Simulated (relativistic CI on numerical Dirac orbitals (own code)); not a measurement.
Method of calculation: Dirac-Coulomb-Breit CI, separate exchange-only KLI orbitals for each configuration, model QED (radiative potential, 1s self-energy scaled to tabulated hydrogen-like ionisation energies), unscaled Slater integrals (own radial code, finite nucleus).

The strongest absorption lines from the ground level of an ion, among the configurations computed and to levels below about 184 eV (vacuum wavelength in Å, gf): 77.370 (1.1), 79.153 (0.64), 80.929 (0.49), 81.825 (0.24), 81.894 (0.25), 83.953 (0.34), 85.463 (0.23), 87.575 (0.12).

Task: Which ion is it?
A. No XXIX
B. Rf XXXI
C. Cf XXV
D. Fm XXVII

Result: D. Fm XXVII has 74 electrons and the ground level 5s2 5p6 5d6 3F_4; the strongest line goes to 5s2 5p6 5d5 5f 3G°_5. The pattern of lines fixes the number of electrons, and along that sequence the line energies rise steadily with the charge (about as its square where n changes within one kind of shell, about linearly where n is kept but much faster in heavy ions where fine structure, which grows about as Z⁴, sets the gap, and irregularly where shells cross), which fixes Z. Configurations outside the model, such as inner-shell arrays, can give stronger lines. At this charge energies of transitions that change n are usually good to better than 1 %, and those within a shell (Δn = 0) to a few per cent. Terms inside the open d or f shell come out 10 to 20 % too wide with unscaled integrals.

LS names give the leading component of a level, which can be under half, so a name can repeat, a term be missing and a line seem to break the LS rules.

The run behind this took 4.2 s of wall time on one thread (processor not recorded).
